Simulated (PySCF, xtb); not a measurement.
Al(F)(NCO)(OH) (CHAlFNO2), SMILES O=C=[N][Al]([OH])[F]. Other conformers were not sampled.

Harmonic wavenumbers (cm⁻¹) from GFN2-xTB in xtb at its own minimum, in rising order: 40, 70, 164, 206, 216, 288, 351, 496, 514, 522, 786, 965, 1493, 2504, 3789.

What does B3LYP-D3(BJ)/def2-SVP run with PySCF give at its own minimum? (The exact figures need the calculation; the answer reports its results.)

66, 95, 227, 252, 293, 338, 505, 560, 628, 637, 847, 984, 1514, 2432, 3939. Paired by order, the mean absolute difference is 70 cm⁻¹ and the zero-point energies are 17.7 and 19.0 kcal/mol.
